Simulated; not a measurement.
`N[CH](F)[InH2]` and `N[CH]([AsH2])[InH2]` differ in one atom or group.

PBE0-D4/def2-TZVP geometries, multiplicity 1. Each molecule was computed in one conformer, which needn't be the lowest.

Elements past krypton have def2 core potentials. Scalar relativity is left out up to krypton.

```csv
property,`N[CH](F)[InH2]`
HOMO energy (PBE/def2-TZVPP) / eV,-5.87
HOMO energy (ωB97M-V/def2-TZVPP) / eV,-9.32
LUMO energy (PBE0/def2-TZVPP) / eV,-1.70
HOMO–LUMO gap (PBE0/def2-TZVPP) / eV,5.42
zero-point energy (PBE0-D4/def2-TZVP) / kJ/mol,152.3
size of the dipole moment (B3LYP/def2-TZVPP) / D,1.27
```

Q: What does the change do to each property? (An estimate is asked.)

A: the program gave:
```json
{"property": "HOMO energy (PBE/def2-TZVPP) / eV", "`N[CH]([AsH2])[InH2]`": "-4.73", "shift": "1.14"}
{"property": "HOMO energy (ωB97M-V/def2-TZVPP) / eV", "`N[CH]([AsH2])[InH2]`": "-7.86", "shift": "1.46"}
{"property": "LUMO energy (PBE0/def2-TZVPP) / eV", "`N[CH]([AsH2])[InH2]`": "-1.45", "shift": "0.25"}
{"property": "HOMO–LUMO gap (PBE0/def2-TZVPP) / eV", "`N[CH]([AsH2])[InH2]`": "4.34", "shift": "-1.08"}
{"property": "zero-point energy (PBE0-D4/def2-TZVP) / kJ/mol", "`N[CH]([AsH2])[InH2]`": "186.2", "shift": "33.9"}
{"property": "size of the dipole moment (B3LYP/def2-TZVPP) / D", "`N[CH]([AsH2])[InH2]`": "1.55", "shift": "0.28"}
```

With PBE0 the HOMO rises by 1.33 eV and the LUMO rises by 0.25 eV, so the gap narrows by about 1.08 eV. PBE moves the HOMO by 1.14 eV and ωB97M-V by 1.46 eV. The zero-point energy changes by 33.9 kJ/mol with +6 modes. Dipoles are sizes alone; their direction can turn.

B3LYP here is the variant with VWN-RPA as its local correlation; programs differ in this.

Wall times of runs on species here (9 to 11 atoms): PBE0-D4/def2-TZVPP single point (2 runs), 2.4 to 3.4 s each; B97M-V/def2-TZVPP single point (2 runs), 7.5 to 9 s each; wB97M-V/def2-TZVPP single point (2 runs), 9 to 13 s each; PBE0-D4/def2-TZVP relaxation (2 runs), 32 to 92 s each; PBE0-D4/def2-TZVP vibrational analysis (2 runs), 1.7 to 3 min each. They ran on 4 threads of AMD EPYC 7R13 or Arm Neoverse V1. The hosts were shared, and the program was a development build.
